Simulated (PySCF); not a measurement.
## ¹⁵N chemical shifts

PySCF calculation with PBE0/pcSseg-1 with gauge-including orbitals and GFN2-xTB structure; in vacuum, single conformer, fast rotation and ring inversion assumed for equivalent nuclei, relativity neglected.

Shieldings were converted by a linear fit to measured shifts: ¹⁵N: δ = -148.07 − 0.921σ (rms 6.3 ppm, 71 shifts vs CH3NO2, solution or neat liquid). A few per cent of atoms miss by over 2 rms, more outside the fitted compound classes.

Question: Give the ¹⁵N shifts of `Fc1cnnn1C1CCCC1`, `Cc1pcnn1C`, `C#C[C@@H](F)CC(N)=O`, `N#CCP1(=O)CC[SiH2]CC1`.

Answer: 
```tsv
compound	environment	δ (ppm)
[F:1][c:2]1[cH:3][n:4][n:5][n:6]1[CH:7]1[CH2:8][CH2:9][CH2:10][CH2:11]1	N4: pyridine-type nitrogen of an azole	-36.7
[F:1][c:2]1[cH:3][n:4][n:5][n:6]1[CH:7]1[CH2:8][CH2:9][CH2:10][CH2:11]1	N5: pyridine-type nitrogen of an azole	-49.8
[F:1][c:2]1[cH:3][n:4][n:5][n:6]1[CH:7]1[CH2:8][CH2:9][CH2:10][CH2:11]1	N6: pyrrole-type ring nitrogen	-144.2
[CH3:1][c:2]1[p:3][cH:4][n:5][n:6]1[CH3:7]	N5: pyridine-type nitrogen of an azole	-41.7
[CH3:1][c:2]1[p:3][cH:4][n:5][n:6]1[CH3:7]	N6: pyrrole-type ring nitrogen	-169.9
C#C[C@@H](F)CC(N)=O	amide-type nitrogen	-284.4
N#CCP1(=O)CC[SiH2]CC1	nitrile nitrogen	-113.5
```

Question: Order these by ¹⁵N shift, lowest first.
A. N#C/C=C/[SiH2]O
B. NC(=O)[C@@H]1C=COC1
C. COC1=C(NC=O)C1

Answer: B (-291.7 ppm, amide-type nitrogen), C (-260.2 ppm, amide-type nitrogen), A (-97.6 ppm, nitrile nitrogen).

Timing: 7 timed runs behind this (PBE0/pcSseg-1 NMR shielding; inputs of 11 to 22 atoms) took 16 to 89 s of wall time each (median 32 s), on one thread of various Arm Neoverse and Intel Xeon processors (where recorded). Some hosts were shared with other jobs.
